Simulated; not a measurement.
Results at the PBE0-D4/def2-TZVP geometry: LUMO energy (PBE0/def2-TZVPP) -1.08 eV; size of the dipole moment (ωB97M-V/def2-TZVPP) 2.42 D; HOMO–LUMO gap (B3LYP/def2-TZVPP) 4.79 eV.

Each molecule was computed in one conformer, which needn't be the lowest.

Problem. Which molecule gave them?
A. `[CH2]1N[CH2][Zn]1`
B. `[CH3][Zn][CH]=N`
C. `[NH2][AlH][SiH3]`
D. `NCB(O)O`

Solution. B. The others give `[NH2][AlH][SiH3]`: -1.13, 1.55, 6.02; `[CH2]1N[CH2][Zn]1`: -1.27, 1.92, 4.01; `NCB(O)O`: 0.65, 1.66, 7.35.

B3LYP here is the variant with VWN-RPA as its local correlation; programs differ in this.

Wall-clock time of a run on species here: PBE0-D4/def2-TZVP vibrational analysis, 72 s. It ran on 2 threads of AMD EPYC 7B13. Shared host; development build.
